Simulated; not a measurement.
Reaction (formal exchange of groups at a Ge–C bond): `[CH3][GeH2][C]#N` + `OCCO` → `N#[C][GeH3]` + `CC(O)CO`

Program: an electronic-structure code. Geometries: PBE0-D4/def2-TZVP. ΔE: electronic, gas phase. CBS: MP2 limit from def2 TZ/QZ plus the TZ coupled-cluster correction, frozen cores. This one scheme is used for every species. Functionals use def2-TZVPP. For Ge outer-core shells are correlated without core-valence functions, which leaves a few kJ/mol of doubt a bond. Scalar relativity is left out up to krypton. Each species was taken in one conformer, which may not be the lowest.

```json
{"level": "B2PLYP", "ΔE (eV)": "0.22"}
{"level": "HF/def2-QZVPP", "ΔE (eV)": "0.18"}
```

Question: What does CCSD(T)/CBS give? (An estimate is asked.)

Answer: The calculation gave: +0.20 eV. The listed levels differ from it by 0.02, -0.02 eV.

Largest T1 diagnostic among the species: 0.013.

CCSD(T)/CBS has its own doubt, a few kJ/mol and more with outer-core shells, so smaller differences from it don't rank the levels.

Wall times of runs on species here: PBE0-D4/def2-TZVP vibrational analysis (3 runs), 28 s to 4.5 min each. They ran on 2 to 4 threads of Arm Neoverse V1 or Arm Neoverse V2 (where recorded). Some shared hosts; development build.
